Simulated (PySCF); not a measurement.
Someone meant to run CCSD/STO-3G (PySCF) on H10Si4, triplet, at the geometry of the source list (a higher spin typed on purpose: for a closed-shell molecule this is an excited state) (in this run its highest filled SCF level lies above zero, so its values depend strongly on the basis, on diffuse functions most of all).

Here is a job for PySCF.
```python
from pyscf import gto, scf, cc

mol = gto.M(
    atom='''
Si    2.09880000   -0.87300000    0.89290000
Si    1.09490000    1.11200000    0.25760000
Si   -0.71730000    0.79770000   -1.16240000
Si   -2.37460000   -0.52120000   -0.23230000
H     3.28050000   -0.73640000    1.74650000
H     1.15460000   -1.72180000    1.62540000
H     2.52530000   -1.64310000   -0.27930000
H     2.09350000    2.03230000   -0.31060000
H     0.63210000    1.83500000    1.45550000
H    -0.23430000    0.17600000   -2.40820000
H    -1.28150000    2.07290000   -1.63420000
H    -2.84200000    0.04230000    1.03770000
H    -3.56690000   -0.71180000   -1.06040000
H    -1.86320000   -1.86090000    0.07180000
''',
    basis='sto-3g',
    spin=2,
    verbose=3,
)

mf = scf.UHF(mol)
mf.kernel()

mycc = cc.CCSD(mf, frozen=34)
mycc.kernel()
print('E(CCSD) = %.10f' % mycc.e_tot)
```

Output, abridged:

```
converged SCF energy = -1147.94653714921  <S^2> = 2.005423  2S+1 = 3.0036132
Traceback (most recent call last):
  File "input.py", line 29, in <module>
    mycc.kernel()
  File "site-packages/pyscf/cc/uccsd.py", line 598, in kernel
  File "site-packages/pyscf/cc/uccsd.py", line 614, in ccsd
  File "site-packages/pyscf/cc/ccsd.py", line 1100, in ccsd
  File "site-packages/pyscf/cc/uccsd.py", line 687, in ao2mo
  File "site-packages/pyscf/cc/uccsd.py", line 937, in _make_eris_incore
ValueError: cannot reshape array of size 80 into shape (14,14)
```

Q: Find the mistake and give the fix.

A: `frozen` counts orbitals, not electrons: 34 freezes all 34 occupied α orbitals and exceeds the 32 occupied β ones. The run stops with an error: `ValueError: cannot reshape array of size 80 into shape (14,14)`. Mend: give the number of core orbitals, or none as in the mended run.
```diff
-mycc = cc.CCSD(mf, frozen=34)
+mycc = cc.CCSD(mf)
 mycc.kernel()
```
The mended run converges to -1148.17674 Eh.
